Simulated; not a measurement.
C₂H₄AuNO⁺, that is Au(NCMe)(OH) with one electron fewer. Charge 1, multiplicity 2. Geometry PBE0-D4/def2-SVP; atoms count from 1.

```xyz
9

Au    0.7413    0.5270   -2.0391
N     0.0319    0.0911   -0.2535
C    -0.3868   -0.1652    0.7902
C    -0.9081   -0.4853    2.0923
H    -1.9769   -0.2261    2.1372
H    -0.3584    0.0862    2.8564
H    -0.7809   -1.5623    2.2829
O     1.3592    0.9915   -3.8162
H     2.2786    0.7433   -4.0502
```

In the def2 sets Au takes a core potential; there is no spin–orbit coupling.

(1) Estimate the Mulliken populations from the PBE0/def2-TZVP orbitals of the program.

(2) Where does the spin sit?

(3) And the Mayer bond orders between heavy atoms (over 0.3)?

Answers

(1) 
| atom | charge (e) | spin (α − β) | d electrons |
| --- | --- | --- | --- |
| Au1 | 0.53 | 0.24 | 9.35 |
| N2 | -0.10 | -0.02 | – |
| C3 | 0.06 | 0.04 | – |
| C4 | -0.23 | 0.00 | – |
| H5 | 0.21 | 0.00 | – |
| H6 | 0.21 | 0.00 | – |
| H7 | 0.21 | 0.00 | – |
| O8 | -0.29 | 0.76 | – |
| H9 | 0.40 | -0.02 | – |
Mulliken values depend strongly on the basis.

(2) Summed by element: Au 0.24, N -0.02, C 0.04, H -0.01, O 0.76, of 1 unpaired in all. Largest on single atoms: O8 0.76, Au1 0.24, C3 0.04.

(3) Au1–N2 0.71 (1.97 Å); Au1–O8 0.97 (1.94 Å); N2–C3 2.58 (1.15 Å); C3–C4 1.01 (1.44 Å).
